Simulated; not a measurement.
All-electron atom: Au III in [Xe] 4f14 5d9.

Calculated with a radial shooting solver on a logarithmic mesh with Libxc functionals: non-relativistic Kohn-Sham, BLYP, spin-polarised, spherical densities, point nucleus; open shells are filled with parallel spins first (spin-orbit coupling, left out, can overturn this in heavy ions); relativity is left out, which matters for an element this heavy.

Energy parts (Ry):
total: -35737.8117
kinetic: 35730.4404
electron-nucleus: -85003.7977
Hartree: 14219.6846
exchange-correlation: -684.1390

Orbitals (lengths in bohr, moments of r in powers of bohr):
1s up: occ. 1; eigenvalue (Ry) -5372.825; <1/r> 78.45; <r> 0.01916; <r^2> 0.0004907
1s down: occ. 1; eigenvalue (Ry) -5372.825; <1/r> 78.45; <r> 0.01916; <r^2> 0.0004907
2s up: occ. 1; eigenvalue (Ry) -897.9133; <1/r> 18.46; <r> 0.08072; <r^2> 0.007635
2s down: occ. 1; eigenvalue (Ry) -897.9070; <1/r> 18.46; <r> 0.08072; <r^2> 0.007635
2p up: occ. 3; eigenvalue (Ry) -863.3485; <1/r> 18.50; <r> 0.06821; <r^2> 0.005632
2p down: occ. 3; eigenvalue (Ry) -863.3436; <1/r> 18.50; <r> 0.06821; <r^2> 0.005632
3s up: occ. 1; eigenvalue (Ry) -211.3263; <1/r> 7.152; <r> 0.2037; <r^2> 0.04728
3s down: occ. 1; eigenvalue (Ry) -211.3238; <1/r> 7.152; <r> 0.2037; <r^2> 0.04728
3p up: occ. 3; eigenvalue (Ry) -195.0248; <1/r> 7.108; <r> 0.1941; <r^2> 0.04353
3p down: occ. 3; eigenvalue (Ry) -195.0222; <1/r> 7.108; <r> 0.1941; <r^2> 0.04352
3d up: occ. 5; eigenvalue (Ry) -164.5966; <1/r> 7.040; <r> 0.1695; <r^2> 0.03354
3d down: occ. 5; eigenvalue (Ry) -164.5924; <1/r> 7.040; <r> 0.1695; <r^2> 0.03354
4s up: occ. 1; eigenvalue (Ry) -45.77915; <1/r> 3.126; <r> 0.4487; <r^2> 0.2268
4s down: occ. 1; eigenvalue (Ry) -45.77420; <1/r> 3.126; <r> 0.4487; <r^2> 0.2268
4p up: occ. 3; eigenvalue (Ry) -38.74852; <1/r> 3.038; <r> 0.4529; <r^2> 0.2327
4p down: occ. 3; eigenvalue (Ry) -38.74324; <1/r> 3.038; <r> 0.4528; <r^2> 0.2326
4d up: occ. 5; eigenvalue (Ry) -25.82065; <1/r> 2.856; <r> 0.4610; <r^2> 0.2451
4d down: occ. 5; eigenvalue (Ry) -25.81429; <1/r> 2.856; <r> 0.4609; <r^2> 0.2451
4f up: occ. 7; eigenvalue (Ry) -8.50103; <1/r> 2.508; <r> 0.4869; <r^2> 0.2858
4f down: occ. 7; eigenvalue (Ry) -8.49271; <1/r> 2.509; <r> 0.4866; <r^2> 0.2854
5s up: occ. 1; eigenvalue (Ry) -7.77556; <1/r> 1.295; <r> 1.025; <r^2> 1.178
5s down: occ. 1; eigenvalue (Ry) -7.73229; <1/r> 1.297; <r> 1.024; <r^2> 1.176
5p up: occ. 3; eigenvalue (Ry) -5.54275; <1/r> 1.183; <r> 1.113; <r^2> 1.400
5p down: occ. 3; eigenvalue (Ry) -5.49670; <1/r> 1.184; <r> 1.112; <r^2> 1.399
5d up: occ. 5; eigenvalue (Ry) -2.07945; <1/r> 0.8852; <r> 1.476; <r^2> 2.548
5d down: occ. 4; eigenvalue (Ry) -2.03332; <1/r> 0.8831; <r> 1.482; <r^2> 2.572

The highest occupied level is 5d down at -27.665 eV. The spin density at the nucleus is -0.6602 e/bohr^3 (1s -0.0133, 2s -0.0755, 3s -0.0575, 4s 0.0906, 5s -0.6046).

Run time: the run behind this took 0.2 s on one thread of AMD EPYC 7R43. The host was shared, so the time is rough.
